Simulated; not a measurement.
Calculated with an electronic-structure code (gas phase, PBE0-D4/def2-TZVP geometries, no zero-point term in ΔE). CCSD(T)/CBS adds triple-zeta CCSD(T) − MP2 to the extrapolated MP2 energy (def2 sets, frozen cores). Functionals use def2-TZVPP. One conformer a species, not always the lowest.

`C[SiH](S)CF` → `C[SiH2]C(F)S`  (isomerisation)

`C[SiH](S)CF`:

```xyz
12

C    -1.606    0.135   -0.162
Si    0.041   -0.631    0.238
S     0.809   -1.856   -1.345
C     1.315    0.721    0.609
F     0.826    1.581    1.592
H    -2.364   -0.633   -0.325
H    -1.542    0.752   -1.062
H    -1.927    0.775    0.665
H    -0.050   -1.557    1.396
H     0.707   -0.896   -2.282
H     2.258    0.293    0.962
H     1.533    1.316   -0.285
```

`C[SiH2]C(F)S`:

Z-matrix (Å, degrees):
```
C
Si 1 1.866
H 1 1.093 2 109.9
H 1 1.093 2 110.5 3 119.0
H 1 1.092 2 112.1 3 -119.5
C 2 1.904 1 110.8 3 -171.1
H 2 1.488 1 110.4 3 -52.5
H 2 1.486 1 111.9 3 69.3
S 6 1.790 2 113.8 1 -58.2
F 6 1.394 2 109.3 1 67.5
H 6 1.095 2 110.4 1 -174.8
H 9 1.343 6 97.6 2 45.6
```

```csv
level,ΔE (kcal/mol)
r2SCAN-D4,24.0
ωB97M-V,23.9
PBE-QIDH,24.9
r2SCANh,24.4
HF/def2-SVP,26.5
MP2/def2-SVP,23.2
CCSD(T)/def2-SVP,22.4
HF/CBS(def2),26.3
```

**Question.** What does CCSD(T)/CBS give? (Best estimate.)

**Answer.** The calculation gave: +24.2 kcal/mol. The listed levels differ from it by -0.2, -0.3, 0.7, 0.2, 2.3, -1.0, -1.8, 2.1 kcal/mol.

**Question.** What do rigid-rotor, harmonic-oscillator terms from PBE0-D4/def2-TZVP frequencies (298.15 K, 1 bar) make of the CCSD(T)/CBS value? (Estimate.)

**Answer.** Computed: ΔZPE = -1.3 kcal/mol, ΔH = +22.7 kcal/mol, ΔS = -9 J/(mol·K), ΔG = +23.3 kcal/mol.

Largest T1 diagnostic among the species: 0.012.

In def2-TZVPP, CCSD(T) changes the Hartree–Fock value by −2.4 kcal/mol (the triples alone add −0.6 kcal/mol) and MP2 changes it by −1.7 kcal/mol. From BLYP to BHLYP (50 % exact exchange), in def2-TZVPP and without D4, ΔE moves by +2.0 kcal/mol. At CCSD(T), def2-SVP lies −1.9 kcal/mol from the extrapolated value and def2-TZVPP −0.3 kcal/mol.

CCSD(T)/CBS has its own doubt, a few kJ/mol and more with outer-core shells, so smaller differences from it don't rank the levels.

Wall-clock times of runs on species here (12 atoms): PBE0-D4/def2-TZVPP single point (2 runs), 2.1 to 3.8 s each; r2SCAN-D4/def2-TZVPP single point (2 runs), 2.9 to 6 s each; wB97M-V/def2-TZVPP single point (2 runs), 7 to 12 s each; B97M-V/def2-TZVPP single point (2 runs), 11 to 13 s each; CCSD(T)/def2-TZVPP single point (2 runs), 90 s to 3.9 min each; PBE0-D4/def2-TZVP vibrational analysis (2 runs), 3.5 to 3.7 min each. They ran on 4 threads of Arm Neoverse V2 or Intel Xeon Platinum 8559C (where recorded). Some hosts were shared, and the program was a development build.
